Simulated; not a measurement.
Question: The mean radii <r> (bohr) of the occupied orbitals of an atom or ion are listed with their occupations. Calculated with a radial shooting solver on a logarithmic mesh with Libxc functionals: scalar-relativistic Kohn-Sham, PBEsol, spin-polarised, spherical densities, finite nucleus; Fermi nuclear charge, rms radius of each element as measured or else 0.836 A^(1/3) + 0.57 fm.

orbital  occ.      <r>
1s up       1  0.01200
1s down     1  0.01200
2s up       1  0.04993
2s down     1  0.04993
2p up       3  0.04757
2p down     3  0.04756
3s up       1   0.1229
3s down     1   0.1230
3p up       3   0.1263
3p down     1   0.1264

Name the element and its charge. Open shells, if any, are filled with parallel spins first.

Answer: Z = 100, fermium, charge +84: Fm84+ in [Ne] 3s2 3p4. The 1s radius gives Z: for a bare nucleus <r> = (2 gamma + 1)/(2Z) with gamma = sqrt(1 - (Z/c)^2), 0.01184 bohr for Z = 100, and screening makes it slightly larger (0.01200 here). The occupations add up to 16, and the charge is Z minus that.

Cost: the run behind this took 0.12 s of wall time on one thread (processor not recorded).
